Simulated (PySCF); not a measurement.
**Finite-field polarisability of I⁺ (iodine, charge +1)**

[Kr] 4d10 5s2 5p4, high-spin 3P determinant. All numbers are calculated (PySCF 2.14, a scalar-relativistic core potential, in def2-TZVPPD with the def2 core potential (28 electrons)). Frozen: 4s2 4p6 4d10. Energy changes in a uniform field (μhartree):

```tsv
axis	F (au)	HF	MP2	CCSD	CCSD(T)
x	0.0032	-100.012	-99.116	-98.739	-98.691
x	0.0064	-400.099	-396.517	-395.011	-394.820
y	0.0031	-100.483	-100.072	-99.546	-99.629
y	0.0062	-402.053	-400.413	-398.309	-398.642
```

By symmetry the remaining axis equals x.

**Question.** Derive α along x at CCSD(T) from the two fields.

**Answer.** With ΔE = −αF²/2 − γF⁴/24, α = −(16 ΔE(F) − ΔE(2F))/(6F²) = 19.27 bohr³.

**Question.** And the mean polarisability at each level?

**Answer.** The components xx, yy, zz at CCSD(T) are 19.27, 20.73, 19.27, the third axis being equal by symmetry to one of the two computed. Means: HF 19.99, MP2 19.85, CCSD 19.76, CCSD(T) 19.76 bohr³.
